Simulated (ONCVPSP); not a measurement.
# BLYP ONCV dataset for lead (Pb), scalar-relativistic all-electron reference.

The input file (ONCVPSP 4.0.1):

```
# ATOM AND REFERENCE CONFIGURATION
# atsym  z   nc   nv     iexc    psfile
  Pb 82.00   13    2  -106131      upf
#
#   n    l    f
    1    0    2.00
    2    0    2.00
    2    1    6.00
    3    0    2.00
    3    1    6.00
    3    2   10.00
    4    0    2.00
    4    1    6.00
    4    2   10.00
    4    3   14.00
    5    0    2.00
    5    1    6.00
    5    2   10.00
    6    0    2.00
    6    1    2.00
#
# PSEUDOPOTENTIAL AND OPTIMIZATION
# lmax
    2
#
#   l,   rc,      ep,       ncon, nbas, qcut
    0    1.80    0.00    5    9    3.50
    1    2.90    0.00    3    7    2.50
    2    3.05    0.11    4    7    3.00
#
# LOCAL POTENTIAL
# lloc, lpopt,  rc(5),   dvloc0
    4    2    1.70    6.00
#
# VANDERBILT-KLEINMAN-BYLANDER PROJECTORs
# l, nproj, debl
    0    2    0.80
    1    1    0.70
    2    2    3.40
#
# MODEL CORE CHARGE
# icmod, fcfact, rcfact
    3    2.75    1.70
#
# LOG DERIVATIVE ANALYSIS
# epsh1, epsh2, depsh
   -2.00    5.00    0.02
#
# OUTPUT GRID
# rlmax, drl
    6.00    0.01
#
# TEST CONFIGURATIONS
# ncnf
    4
# nvcnf
#   n    l    f
    2
    6    0    2.00
    6    1    1.00
#
    2
    6    0    2.00
    6    1    0.00
#
    2
    6    0    1.00
    6    1    0.00
#
    2
    6    0    0.00
    6    1    4.00
#
```

Command:

```bash
oncvpsp.x < Pb.dat > Pb.out
```

The program printed (shortened: citation, most of the input echo, consistency checks and plot data are left out):

```
ONCVPSP  (Optimized Norm-Conservinng Vanderbilt PSeudopotential)
scalar-relativistic version 4.0.1

#   n    l    f        energy (Ha)
    1    0    2.00    -3.2393313E+03
    2    0    2.00    -5.7938388E+02
    2    1    6.00    -4.9688921E+02
    3    0    2.00    -1.3906945E+02
    3    1    6.00    -1.1542322E+02
    3    2   10.00    -9.1329645E+01
    4    0    2.00    -3.1471212E+01
    4    1    6.00    -2.3724164E+01
    4    2   10.00    -1.4766109E+01
    4    3   14.00    -4.8753316E+00
    5    0    2.00    -5.2926313E+00
    5    1    6.00    -3.1463700E+00
    5    2   10.00    -7.6994553E-01
    6    0    2.00    -4.3927744E-01
    6    1    2.00    -1.2586327E-01

Reference configufation results
  iterations    30
  all-electron total energy (Ha)   -2.08829758D+04

Begin loop to  construct optimized pseudo wave functions
and semi-local pseudopoentials for all angular momenta

   Wellstate for l =  0  n =  7
     eigenvalue =   0.3607
     asymptotic potential =   0.8607
     half-point radius =  5.0587

Calculating optimized projector #   1

 for l=   0

    Fraction of norm inside rc  0.272327
    Optimizing pswf for qcut=   3.50 a_B^-1,  ecut=   6.14 Ha
    Residual kinetic energy error=  4.30D-03 Ha
 ERROR pspot:  first pseudo wave function has node,          program will stop
 ERROR pspot: try changing psp parameters for this l
```

The run stopped because the optimised pseudo-wave of the first projector has a node, so the radial equation cannot be inverted for a potential.

The run took about 0.31 s on one core of a shared server CPU.
